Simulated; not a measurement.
All-electron atom: U4+ in [Rn] 5f2. All-electron calculation, Dirac Kohn-Sham, PBEsol, spin-unpolarised, spherical densities, finite nucleus; open shells fill j = l - 1/2 first; Fermi nuclear charge, rms radius 5.8571 fm. Program: a radial shooting solver on a logarithmic mesh with Libxc functionals.

Unscreened Slater integrals over Kohn-Sham orbitals (eV). Large and small components are both included. Empty in this configuration: 5f7/2.

F0(5f5/2,5f5/2): 18.740
F2(5f5/2,5f5/2): 9.3818
F4(5f5/2,5f5/2): 6.1207
F0(5f5/2,6p3/2): 15.312
F2(5f5/2,6p3/2): 6.9715
G2(5f5/2,6p3/2): 4.6445
G4(5f5/2,6p3/2): 3.4582
F0(5f5/2,6p1/2): 16.564
G2(5f5/2,6p1/2): 6.0208
F0(5f5/2,6s1/2): 17.580
G3(5f5/2,6s1/2): 5.8144
F0(5f5/2,5f7/2): 18.556
F2(5f5/2,5f7/2): 9.2863
F4(5f5/2,5f7/2): 6.0563
G2(5f5/2,5f7/2): 9.2769
G4(5f5/2,5f7/2): 6.0512
G6(5f5/2,5f7/2): 4.4363
F0(6p3/2,6p3/2): 13.710
F2(6p3/2,6p3/2): 7.5617
F0(6p3/2,6p1/2): 14.436
G2(6p3/2,6p1/2): 7.5317
F0(6p3/2,6s1/2): 14.970
G1(6p3/2,6s1/2): 9.0179
F0(6p3/2,5f7/2): 15.226
F2(6p3/2,5f7/2): 7.0119
G2(6p3/2,5f7/2): 4.7804
G4(6p3/2,5f7/2): 3.5426
F0(6p1/2,6p1/2): 15.362
F0(6p1/2,6s1/2): 16.060
G1(6p1/2,6s1/2): 11.078
F0(6p1/2,5f7/2): 16.451
G4(6p1/2,5f7/2): 4.4374
F0(6s1/2,6s1/2): 16.899
F0(6s1/2,5f7/2): 17.443
G3(6s1/2,5f7/2): 5.8749
F0(5f7/2,5f7/2): 18.378
F2(5f7/2,5f7/2): 9.1984
F4(5f7/2,5f7/2): 5.9981
F6(5f7/2,5f7/2): 4.3966

The calculation behind this took 0.28 s (wall time) on one thread (processor not recorded).
